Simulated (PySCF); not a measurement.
Structure problem from calculated spectra and properties.

Elements present: C, Cl, H, S and Si. Monoisotopic mass: 291.8904 u.

* UV, first state: lowest singlet excitation: 5.40 eV (230 nm, f = 0.159) [TDDFT wB97X-D/def2-SVPD]
* Rotational structure: rotational constants A, B, C: 0.555, 0.392, 0.384 GHz [PBE0-D3(BJ)/def2-SVP]
* NMR, other nuclei: isotropic shieldings of nuclei other than C and H, by class: 464 (1 Si), 472 (2 S), 620 (2 Cl), 719 (2 Cl) ppm [GIAO PBE0/pcSseg-1]
* Dipole: 5.37 D [wB97X-D/def2-SVPD]
* 13C NMR: chemical shifts (computed TMS as zero) by class: 28.6 (4 C) ppm [GIAO PBE0/pcSseg-1]
* Triplet: lowest triplet excitation (Tamm–Dancoff): 4.71 eV [TDA wB97X-D/def2-SVPD]
* Polarisability: 173.2 au [wB97X-D/def2-SVPD]
* 1H NMR: chemical shifts (computed TMS as zero) by class: 2.35 (12 H) ppm [GIAO PBE0/pcSseg-1]

The electronic properties come from PySCF, for the isolated species, density fitting. Levels stand in brackets. Isolated species at its PBE0-D3(BJ)/def2-SVP geometry, gas phase. NMR classes are plain means over equivalent atoms (diastereotopic ones count apart unless rotation or inversion swaps them), as if these changed places fast.

Problem. Which formula fits the mass and the elements?

Solution. C4H12Cl4S2Si (calculated 291.8904). No other formula that holds each of these elements comes within 0.0003 u with a fitting electron parity and a possible valence count.

Problem. What is the compound? Reason from the data.

Solution. 4 carbons fall into 1 class: carbon bonded to S and 3 H (28.6 ppm, 4 C). All hydrogens form one class (2.35 ppm): hydrogen on carbon. The other shieldings belong to: 464 ppm, silicon bonded to 4 Cl and 2 S; 472 ppm, sulfur bonded to 2 C and Si; 620 ppm, chlorine bonded to Si; 719 ppm, chlorine bonded to Si. By its constants the optimised geometry is a nearly prolate symmetric top. Structure: cis-Si(SMe2)2Cl4, `CS(C)->[Si](Cl)(Cl)(Cl)(Cl)<-S(C)C`. The assignments are read from this structure; whether some other isomer fits the data as well wasn't checked.

Wall time of the runs with 23 atoms in the input: PBE0/pcSseg-1 NMR shielding, 43 s; TDDFT wB97X-D/def2-SVPD, 76 s; PBE0-D3(BJ)/def2-SVP geometry optimisation, 3.1 min. They ran on 2 threads of AMD EPYC 9R45. The times give a sense of scale, and aren't a controlled comparison. The hosts were shared with other jobs, which can slow a run.
